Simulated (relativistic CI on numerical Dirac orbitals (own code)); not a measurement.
Inner-shell lines of Rb¹²⁺

These numbers are calculated, not measured: Dirac-Coulomb-Breit CI, KLI orbitals optimised for each configuration, QED by a radiative potential, unscaled Slater integrals (own radial code, finite nucleus).

Configurations in the expansion (outside the closed core 2s2 2p6 3s2 3p6): 1s²3d⁷, 1s3d⁷4p. Levels of other configurations are missing.

The table holds the strongest lines. The upper levels have an inner-shell vacancy. Auger decay, open to those above the ionisation limit, is not computed, and radiative decays to configurations outside the model are missing too. Absolute energies can be off by a few tenths of a per cent, and with unscaled integrals term splittings come out 10 to 25 % too wide, so close lines can change order. LS names give the leading component, which can be well under half, for lower levels too. Brackets number the levels in order of energy.

| E (eV) | Upper | Lower | A (s⁻¹) | gA (s⁻¹) |
| --- | --- | --- | --- | --- |
| 15300.1 | 1s3d⁷4p ²I°13/2 [137] | 1s²3d⁷ ²H11/2 [10] | 3.62e+13 | 5.07e+14 |
| 15300.1 | 1s3d⁷4p ⁴G°11/2 [39] | 1s²3d⁷ ⁴F9/2 [1] | 4.73e+13 | 5.68e+14 |
| 15300.5 | 1s3d⁷4p ²H°11/2 [105] | 1s²3d⁷ ²G9/2 [6] | 3.75e+13 | 4.50e+14 |
| 15300.5 | 1s3d⁷4p ⁴G°9/2 [54] | 1s²3d⁷ ⁴F7/2 [2] | 3.15e+13 | 3.15e+14 |
| 15300.6 | 1s3d⁷4p ²I°11/2 [159] | 1s²3d⁷ ²H9/2 [13] | 2.73e+13 | 3.27e+14 |
| 15300.6 | 1s3d⁷4p ²F°7/2 [107] | 1s²3d⁷ ²G9/2 [6] | 2.36e+13 | 1.89e+14 |
| 15300.7 | 1s3d⁷4p ²G°7/2 [132] | 1s²3d⁷ ²G7/2 [9] | 3.10e+13 | 2.48e+14 |
| 15300.7 | 1s3d⁷4p ²H°11/2 [161] | 1s²3d⁷ ²H9/2 [13] | 1.63e+13 | 1.96e+14 |
| 15300.9 | 1s3d⁷4p ²H°9/2 [139] | 1s²3d⁷ ²G7/2 [9] | 4.57e+13 | 4.57e+14 |
| 15301.0 | 1s3d⁷4p ²D°5/2 [203] | 1s²3d⁷ ²F7/2 [17] | 3.34e+13 | 2.00e+14 |
| 15301.0 | 1s3d⁷4p ²F°7/2 [160] | 1s²3d⁷ ²D5/2 [12] | 3.77e+13 | 3.01e+14 |
| 15301.2 | 1s3d⁷4p ²F°7/2 [223] | 1s²3d⁷ ²D5/2 [19] | 4.37e+13 | 3.50e+14 |
| 15301.3 | 1s3d⁷4p ⁴G°5/2 [72] | 1s²3d⁷ ⁴F3/2 [4] | 3.72e+13 | 2.23e+14 |
| 15301.4 | 1s3d⁷4p ²G°9/2 [207] | 1s²3d⁷ ²F7/2 [17] | 4.73e+13 | 4.73e+14 |
| 15301.5 | 1s3d⁷4p ²G°7/2 [205] | 1s²3d⁷ ²F5/2 [16] | 4.12e+13 | 3.29e+14 |
| 15301.9 | 1s3d⁷4p ²F°5/2 [224] | 1s²3d⁷ ²D3/2 [18] | 3.16e+13 | 1.90e+14 |
| 15301.9 | 1s3d⁷4p ²H°11/2 [161] | 1s²3d⁷ ²H11/2 [10] | 3.71e+13 | 4.45e+14 |
| 15302.6 | 1s3d⁷4p ²F°7/2 [208] | 1s²3d⁷ ²F7/2 [17] | 2.81e+13 | 2.25e+14 |
| 15302.8 | 1s3d⁷4p ²H°9/2 [184] | 1s²3d⁷ ²H9/2 [13] | 3.71e+13 | 3.71e+14 |
| 15303.5 | 1s3d⁷4p ²D°5/2 [232] | 1s²3d⁷ ²D5/2 [19] | 5.24e+13 | 3.14e+14 |

The calculation behind this needed 0.36 s (wall time) on one thread (processor not recorded).
